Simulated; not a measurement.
Os31+, 45 electrons, occupied as [Kr] 4d9.

Calculated with a radial shooting solver on a logarithmic mesh with Libxc functionals: scalar-relativistic Kohn-Sham, LDA (Slater exchange, Perdew-Wang correlation), spin-unpolarised, spherical densities, finite nucleus; Fermi nuclear charge, rms radius 5.4126 fm.

Energy parts (eV):
| part | energy |
|---|---|
| total | -455863.84 |
| kinetic | 506419.85 |
| electron-nucleus | -1075492.90 |
| Hartree | 120866.62 |
| exchange-correlation | -7657.40 |

Orbitals (lengths in bohr, moments of r in powers of bohr):
| orbital | occ. | eigenvalue (eV) | <r> |
|---|---|---|---|
| 1s | 2 | -74933.91 | 0.01775 |
| 2s | 2 | -14009.24 | 0.07498 |
| 2p | 6 | -12354.98 | 0.06732 |
| 3s | 2 | -4146.235 | 0.1933 |
| 3p | 6 | -3659.642 | 0.1936 |
| 3d | 10 | -3117.893 | 0.1751 |
| 4s | 2 | -1678.496 | 0.4050 |
| 4p | 6 | -1505.345 | 0.4211 |
| 4d | 9 | -1297.561 | 0.4258 |

The highest occupied level is 4d at -1297.6 eV. The electron density at the nucleus is 1.782e+06 e/bohr^3 (large components only).

Run time: the calculation behind this needed 0.09 s on one thread (processor not recorded).
